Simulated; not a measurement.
Results of a calculation; reference values are marked as such.
Exchange energies: the exact (Fock) value of the Kohn-Sham orbitals and density-functional approximations, as 100 (|E| - |E exact|)/|E exact|, negative where the magnitude is too small. Species: Ta69+ [He] 2s2; Dy37+ [Ar] 3d10 4s1; He+ 1s1; B2+ [He] 2s1. Level of theory: non-relativistic Kohn-Sham, exchange-only B88, spin-polarised, spherical densities, point nucleus (a radial shooting solver on a logarithmic mesh with Libxc functionals). Every spin shell is full or empty, so the densities are truly spherical. Functionals are evaluated on that one density, not self-consistently.

\begin{tabular}{lrrrr}
functional & Ta69+ & Dy37+ & He+ & B2+ \\ \hline
exact (hartree) & -59.2051 & -194.653 & -0.620064 & -3.22077 \\
LDA & -12.36 & -5.32 & -14.13 & -13.35 \\
PW91 & -0.56 & -0.20 & -1.58 & -0.93 \\
PW86 & +0.76 & -0.37 & -0.11 & +0.49 \\
SOGGA & -5.22 & -2.55 & -6.39 & -5.76 \\
B86b & -0.03 & -0.17 & -0.93 & -0.35 \\
EV93 & +4.31 & -0.20 & +3.98 & +4.48 \\
SCAN & -0.47 & +0.06 & +0.11 & -0.06 \\
r2SCAN & -0.58 & -0.21 & +0.11 & -0.10 \\
TASK & -3.54 & -2.10 & +0.11 & -1.38 \\
\end{tabular}

Time and hardware: 4 timed runs behind this needed 0.07 to 0.19 s of wall time each, on one thread (processor not recorded).
